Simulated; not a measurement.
Question: Species: the einsteinium ion Es50+. Configuration: [Kr] 4d10 4f3. Calculated with a radial shooting solver on a logarithmic mesh with Libxc functionals: non-relativistic Kohn-Sham, LB94 model potential, spin-polarised, spherical densities, point nucleus; open shells are filled with parallel spins first (spin-orbit coupling, left out, can overturn this in heavy ions); relativity is left out, which matters for an element this heavy. Some entries of the table are withheld. Estimate them.

orbital,occ.,eigenvalue (hartree),<1/r> (bohr^-1)
1s down,1,-4395.217,98.48
1s up,1,-4395.217,98.48
2s down,1,-845.8439,23.43
2s up,1,-845.8322,23.43
2p down,3,-823.3686,23.50
2p up,3,-823.3602,23.50
3s up,1,-281.0937,9.380
3s down,1,-281.0148,9.386
3p up,3,-270.1042,9.348
3p down,3,-270.0429,9.354
3d up,5,-249.6009,9.287
3d down,5,-249.5763,9.291
4s up,1,-127.1164,4.589
4s down,1,-126.8632,4.582
4p up,3,-121.9237,4.541
4p down,3,-121.6645,4.534
4d up,5,-112.4485,4.447
4d down,5,-112.1773,4.442
4f up,3,-100.2223,(1)
4f down,0,-99.96296,(2)
5s up,0,-72.90108,2.676
5s down,0,-72.80230,2.673
5p up,0,-70.36843,2.641
5p down,0,-70.27057,2.639

Answer: 
(1) 4f up <1/r> (bohr^-1): 4.296
(2) 4f down <1/r> (bohr^-1): 4.298

Time and hardware: the run behind this took 0.22 s (wall time) on one thread (processor not recorded).
